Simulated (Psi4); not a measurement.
calcium atom (Ca), singlet.

Here is a job for Psi4.
```
memory 2 GB

molecule mol {
0 1
  Ca    0.000000    0.000000    0.000000
}

set basis 3-21g
set reference rks

energy('cam-b3lyp')
print_variables()
```

Q: What does this run give for the number of basis functions and the total energy?

A: 
```json
{
 "number_of_basis_functions": "17",
 "total_energy": "-674.2282 Eh"
}
```
